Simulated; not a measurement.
Species: Bk79+. Configuration: [Ar] (the NIST ground configuration). All-electron calculation, Dirac Kohn-Sham, PBE, spin-unpolarised, spherical densities, point nucleus. Program: a radial shooting solver on a logarithmic mesh with Libxc functionals.

Radial electron density D(r) = 4 pi r^2 rho(r):

```
   r/bohr * D(r) (the largest magnitude, 173, reaches the edge; | marks zero)
0.0009808 |         *
 0.001097 |          *
 0.001217 |            *
 0.001362 |             *
 0.001511 |               *
  0.00169 |                 *
 0.001875 |                   *
 0.002081 |                      *
 0.002327 |                        *
 0.002582 |                           *
 0.002888 |                              *
 0.003205 |                                *
 0.003556 |                                   *
 0.003977 |                                      *
 0.004413 |                                        *
 0.004936 |                                           *
 0.005477 |                                             *
 0.006078 |                                              *
 0.006798 |                                               *
 0.007543 |                                                *
 0.008437 |                                                *
 0.009362 |                                               *
  0.01047 |                                              *
  0.01162 |                                             *
  0.01289 |                                           *
  0.01442 |                                          *
    0.016 |                                         *
   0.0179 |                                         *
  0.01986 |                                          *
  0.02204 |                                            *
  0.02465 |                                               *
  0.02735 |                                                 *
  0.03059 |                                                    *
  0.03394 |                                                      *
  0.03796 |                                                      *
  0.04212 |                                                    *
  0.04674 |                                                *
  0.05228 |                                         *
  0.05801 |                                   *
  0.06489 |                            *
    0.072 |                       *
  0.07989 |                     *
  0.08936 |                     *
  0.09915 |                       *
   0.1109 |                        *
   0.1231 |                        *
   0.1365 |                      *
   0.1527 |                  *
   0.1695 |             *
   0.1895 |        *
   0.2103 |    *
   0.2352 | *
    0.261 |*
   0.2896 *
    0.324 *
   0.3595 *
   0.4021 *
   0.4461 *
```

D(r) has 3 maxima, at r = 0.00791, 0.0359, 0.116 bohr, and minima at 0.0171, 0.0845 bohr, inside which lie 2.13, 10.53 electrons.

Cost: the calculation behind this took 0.05 s (wall time) on one thread (processor not recorded).
